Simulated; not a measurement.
Two structures of CH$_{9}$NOSi, closed shell, reached by relaxing down either side of one saddle point (PBE0-D4/def2-TZVP). Energies are electronic, without zero-point energy. Basis: def2-TZVPP and def2-QZVPP; cores frozen in the correlated methods. Extrapolation: Hartree–Fock as exp(−7.88 √X), correlation as X^−2.97. First:

```
13
angstrom
Si -1.1900 0.1591 -0.5025
O 0.2210 0.4638 0.2892
C 1.4811 0.1509 -0.2524
H -2.2117 0.7099 0.4135
H -1.1551 0.8303 -1.8301
N -1.5313 -1.4771 -0.8391
H 0.8038 1.3835 2.5512
H 1.1291 1.6269 3.1794
H 1.6316 0.6316 -1.2269
H 1.6070 -0.9308 -0.3750
H 2.2505 0.5131 0.4321
H -1.2830 -1.9094 -1.7118
H -1.7529 -2.1522 -0.1275
```

Second:

```json
{"atom": "Si1", "x (Å)": "-1.4442", "y (Å)": "0.9685", "z (Å)": "-0.2670"}
{"atom": "O2", "x (Å)": "0.8201", "y (Å)": "-0.9152", "z (Å)": "0.7119"}
{"atom": "C3", "x (Å)": "2.0838", "y (Å)": "-0.3746", "z (Å)": "0.3838"}
{"atom": "H4", "x (Å)": "-1.4965", "y (Å)": "0.9427", "z (Å)": "1.2295"}
{"atom": "H5", "x (Å)": "-2.5867", "y (Å)": "1.8034", "z (Å)": "-0.7289"}
{"atom": "N6", "x (Å)": "-1.5886", "y (Å)": "-0.5486", "z (Å)": "-1.0500"}
{"atom": "H7", "x (Å)": "0.5786", "y (Å)": "-0.6265", "z (Å)": "1.5950"}
{"atom": "H8", "x (Å)": "-0.1733", "y (Å)": "1.6493", "z (Å)": "-0.6317"}
{"atom": "H9", "x (Å)": "2.0787", "y (Å)": "0.7206", "z (Å)": "0.4027"}
{"atom": "H10", "x (Å)": "2.3144", "y (Å)": "-0.6973", "z (Å)": "-0.6314"}
{"atom": "H11", "x (Å)": "2.8709", "y (Å)": "-0.7426", "z (Å)": "1.0515"}
{"atom": "H12", "x (Å)": "-2.4982", "y (Å)": "-0.8972", "z (Å)": "-1.3002"}
{"atom": "H13", "x (Å)": "-0.9590", "y (Å)": "-1.2825", "z (Å)": "-0.7650"}
```

**Question.** Which bonds change from the first to the second?

**Answer.** CH₇NOSi ([CH3][O][SiH2][NH2]) + H₂ → SiNH₅ ([NH2][SiH3]) + CH₄O ([CH3][OH]); bonds formed: Si1–H8, O2–H7; bonds broken: Si1–O2, H7–H8.

**Question.** Give the saddle point's structure and its height above each. (Judge from chemistry; the value comes from the calculation.)

**Answer.** The calculation gives: 54.90 kcal/mol above the first and 36.13 kcal/mol above the second (CCSD(T) at an estimated basis limit (MP2 extrapolated from triple and quadruple zeta, plus CCSD(T) − MP2 in triple zeta)).
```
13
angstrom
Si -1.0733 0.5135 0.1735
O 0.5296 -0.1583 0.9222
C 1.6633 -0.4590 0.1248
H -1.9055 0.2881 1.3770
H -1.6614 1.5971 -0.6701
N -1.1074 -0.7169 -1.0323
H 0.4407 0.9837 1.1394
H -0.1551 1.8452 0.9050
H 2.0005 0.4246 -0.4300
H 1.4115 -1.2371 -0.5958
H 2.4667 -0.8027 0.7778
H -1.6966 -0.5898 -1.8372
H -0.9130 -1.6884 -0.8540
```

No T1 diagnostic of these runs exceeds 0.012.

Labels in which every atom is bracketed show which atoms are joined, not bond orders.

For scale, one of the runs: CCSD(T)/def2-TZVPP, 261 basis functions, launched by `dft run in.yaml --threads 4 --pin off --events-out ev --progress --plain --max-ram 9574MiB`. Hardware: 4 CPU threads of an Intel Xeon, shared host. Wall time 3.4 min; peak host memory 6.3 GiB.
